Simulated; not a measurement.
The numbers below are computed, except where a source is named.
All-electron atom: Bk II in [Xe] 4f14 5d10 5f9 6p6 7s1 7p2 (not the ground configuration). Code: a radial shooting solver on a logarithmic mesh with Libxc functionals. Model: Dirac Kohn-Sham, LDA (Slater exchange, Perdew-Wang correlation), spin-unpolarised, spherical densities, finite nucleus; open shells are shared between the two j in proportion to 2j + 1; Fermi nuclear charge, rms radius 5.82 fm (estimated from 0.836 A^(1/3) + 0.57 fm).

Unscreened Slater integrals over Kohn-Sham orbitals (cm^-1). Large and small components are both included.

integral,value
"F0(7p3/2,7p3/2)",45786
"F2(7p3/2,7p3/2)",25319
"F0(7p3/2,7p1/2)",48638
"G2(7p3/2,7p1/2)",25091
"F0(7p3/2,7s1/2)",51573
"G1(7p3/2,7s1/2)",26604
"F0(7p3/2,5f7/2)",58964
"F2(7p3/2,5f7/2)",10249
"G2(7p3/2,5f7/2)",2646.9
"G4(7p3/2,5f7/2)",2394.5
"F0(7p1/2,7p1/2)",52452
"F0(7p1/2,7s1/2)",56586
"G1(7p1/2,7s1/2)",37149
"F0(7p1/2,5f7/2)",66916
"G4(7p1/2,5f7/2)",3172.9
"F0(7s1/2,7s1/2)",62393
"F0(7s1/2,5f7/2)",78399
"G3(7s1/2,5f7/2)",5008.3
"F0(5f7/2,5f7/2)",171500
"F2(5f7/2,5f7/2)",85147
"F4(5f7/2,5f7/2)",55526
"F6(5f7/2,5f7/2)",40734

Time and hardware: the calculation behind this took 0.19 s of wall time on one thread of Arm Neoverse V2. The host was shared, so the time is rough.
